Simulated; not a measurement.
Charge is removed step by step from the 5d5/2 level of Pu+, starting from [Xe] 4f14 5d(3/2: 4, 5/2: 6) 5f6 6s2 6p6 7s1. Method: Dirac Kohn-Sham, PBEsol, spin-unpolarised, spherical densities, point nucleus; open shells fill j = l - 1/2 first; computed with a radial shooting solver on a logarithmic mesh with Libxc functionals.

| removed (e) | E - E(0) (eV) | eigenvalue (eV) | E minus straight line (eV) |
|---|---|---|---|
| 0 | 0.000 | -107.13 | 0.000 |
| 0.125 | 13.502 | -108.91 | -0.832 |
| 0.25 | 27.230 | -110.75 | -1.437 |
| 0.375 | 41.191 | -112.63 | -1.810 |
| 0.5 | 55.391 | -114.56 | -1.945 |
| 0.625 | 69.834 | -116.53 | -1.836 |
| 0.75 | 84.525 | -118.54 | -1.478 |
| 0.875 | 99.469 | -120.58 | -0.868 |
| 1 | 114.67 | -122.65 | 0.000 |

Removing the whole electron costs 114.67 eV by Delta-SCF, against 107.13 eV from minus the eigenvalue at the starting occupation. Slater's transition state (half an electron removed) gives 114.56 eV. Integrating minus the eigenvalue over the occupation (Janak's theorem) gives 114.67 eV. The mean slope of the eigenvalue, de/dn, is 15.5 eV per electron.

Time and hardware: 9 timed runs behind this took 0.24 to 0.26 s of wall time each (median 0.24 s), on one thread (processor not recorded).
